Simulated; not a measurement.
Ionisation ladder of curium, from Cm XLVII to Cm LXVIII. Each ion is in the ground configuration listed by NIST, and IE = E(next ion) - E(this ion). All-electron calculation, scalar-relativistic Kohn-Sham, SCAN, spin-polarised, spherical densities, finite nucleus; open shells are filled with parallel spins first (spin-orbit coupling, left out, can overturn this in heavy ions); meta-GGA in the generalised Kohn-Sham scheme; Fermi nuclear charge, rms radius 5.8153 fm. Program: a radial shooting solver on a logarithmic mesh with Libxc functionals.

| species | configuration | E (hartree) | IE, Delta-SCF (eV) | <r> HOMO (bohr) | IE, NIST (eV) | kind | error (eV) |
|---|---|---|---|---|---|---|---|
| Cm XLVII | [Kr] 4d10 4f4 | -29858.9758 | 2343.1 | 0.285 | 2320 | theory | +23.1 |
| Cm XLVIII | [Kr] 4d10 4f3 | -29772.8697 | 2421.2 | 0.282 | 2410 | theory | +11.2 |
| Cm XLIX | [Kr] 4d10 4f2 | -29683.8930 | 2500.0 | 0.280 | 2490 | theory | +10.0 |
| Cm L | [Kr] 4d10 4f1 | -29592.0186 | 2579.6 | 0.278 | 2580 | theory | -0.4 |
| Cm LI | [Kr] 4d10 | -29497.2207 | 3010.2 | 0.299 | 2976 | theory | +34.2 |
| Cm LII | [Kr] 4d9 | -29386.5997 | 3084.2 | 0.298 | 3050 | theory | +34.2 |
| Cm LIII | [Kr] 4d8 | -29273.2558 | 3158.6 | 0.296 | 3125 | theory | +33.6 |
| Cm LIV | [Kr] 4d7 | -29157.1801 | 3233.0 | 0.294 | 3207 | theory | +26.0 |
| Cm LV | [Kr] 4d6 | -29038.3700 | 3307.5 | 0.293 | 3284 | theory | +23.5 |
| Cm LVI | [Kr] 4d5 | -28916.8208 | 3408.8 | 0.291 | 3360 | theory | +48.8 |
| Cm LVII | [Kr] 4d4 | -28791.5490 | 3486.0 | 0.290 | 3515 | theory | -29.0 |
| Cm LVIII | [Kr] 4d3 | -28663.4425 | 3563.6 | 0.288 | 3593 | theory | -29.4 |
| Cm LIX | [Kr] 4d2 | -28532.4832 | 3641.2 | 0.287 | 3679 | theory | -37.8 |
| Cm LX | [Kr] 4d1 | -28398.6727 | 3718.8 | 0.285 | 3758 | theory | -39.2 |
| Cm LXI | [Kr] | -28262.0090 | 4185.9 | 0.287 | 4078 | theory | +107.9 |
| Cm LXII | [Ar] 3d10 4s2 4p5 | -28108.1802 | 4261.3 | 0.286 | 4156 | theory | +105.3 |
| Cm LXIII | [Ar] 3d10 4s2 4p4 | -27951.5801 | 4334.9 | 0.285 | 4239 | theory | +95.9 |
| Cm LXIV | [Ar] 3d10 4s2 4p3 | -27792.2739 | 4438.9 | 0.283 | 4317 | theory | +121.9 |
| Cm LXV | [Ar] 3d10 4s2 4p2 | -27629.1487 | 4515.7 | 0.282 | 4791 | theory | -275.3 |
| Cm LXVI | [Ar] 3d10 4s2 4p1 | -27463.2010 | 4590.6 | 0.281 | 4880 | theory | -289.4 |
| Cm LXVII | [Ar] 3d10 4s2 | -27294.5009 | 5132.6 | 0.268 | 5110 | theory | +22.6 |
| Cm LXVIII | [Ar] 3d10 4s1 | -27105.8818 | 5223.0 | 0.267 | 5200 | theory | +23.0 |

Reference values: NIST Atomic Spectra Database (exp. = measured, semi-emp. = semi-empirical, theory = theoretical value adopted there). The ionisation energy per charge of the ion left behind rises most, in proportion, at Cm LI ([Kr] 4d10), from 51.592 to 59.023 eV. Open shells are spherical and high-spin; term and fine-structure splittings are not resolved. Spin-orbit splitting is averaged out at the scalar-relativistic level.

Run times: 23 timed runs behind this took 0.14 to 0.32 s of wall time each (median 0.19 s), on one thread (processor not recorded).
